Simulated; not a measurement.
Results of a calculation; reference values are marked as such.
Species: Tm4+. Configuration: [Xe] 4f11 (the NIST ground configuration). Level of theory: Dirac Kohn-Sham, BLYP, spin-unpolarised, spherical densities, finite nucleus; open shells are shared between the two j in proportion to 2j + 1; Fermi nuclear charge, rms radius 5.2256 fm (a radial shooting solver on a logarithmic mesh with Libxc functionals).

Unscreened Slater integrals over Kohn-Sham orbitals (hartree). Large and small components are both included.

\begin{tabular}{lr}
integral & value \\ \hline
F0(4f7/2,4f7/2) & 1.2927 \\
F2(4f7/2,4f7/2) & 0.61482 \\
F4(4f7/2,4f7/2) & 0.38577 \\
F6(4f7/2,4f7/2) & 0.27753 \\
F0(4f7/2,4f5/2) & 1.3017 \\
F2(4f7/2,4f5/2) & 0.61931 \\
F4(4f7/2,4f5/2) & 0.38864 \\
G2(4f7/2,4f5/2) & 0.61749 \\
G4(4f7/2,4f5/2) & 0.38755 \\
G6(4f7/2,4f5/2) & 0.27885 \\
F0(4f7/2,5p3/2) & 0.78287 \\
F2(4f7/2,5p3/2) & 0.25939 \\
G2(4f7/2,5p3/2) & 0.12445 \\
G4(4f7/2,5p3/2) & 0.098297 \\
F0(4f7/2,5p1/2) & 0.82663 \\
G4(4f7/2,5p1/2) & 0.11560 \\
F0(4f5/2,4f5/2) & 1.3107 \\
F2(4f5/2,4f5/2) & 0.62397 \\
F4(4f5/2,4f5/2) & 0.39165 \\
F0(4f5/2,5p3/2) & 0.78480 \\
F2(4f5/2,5p3/2) & 0.25706 \\
G2(4f5/2,5p3/2) & 0.12113 \\
G4(4f5/2,5p3/2) & 0.096077 \\
F0(4f5/2,5p1/2) & 0.82888 \\
G2(4f5/2,5p1/2) & 0.14519 \\
F0(5p3/2,5p3/2) & 0.64668 \\
F2(5p3/2,5p3/2) & 0.35001 \\
F0(5p3/2,5p1/2) & 0.66720 \\
G2(5p3/2,5p1/2) & 0.35596 \\
F0(5p1/2,5p1/2) & 0.69060 \\
\end{tabular}

Run time: the calculation behind this needed 0.11 s (wall time) on one thread (processor not recorded).
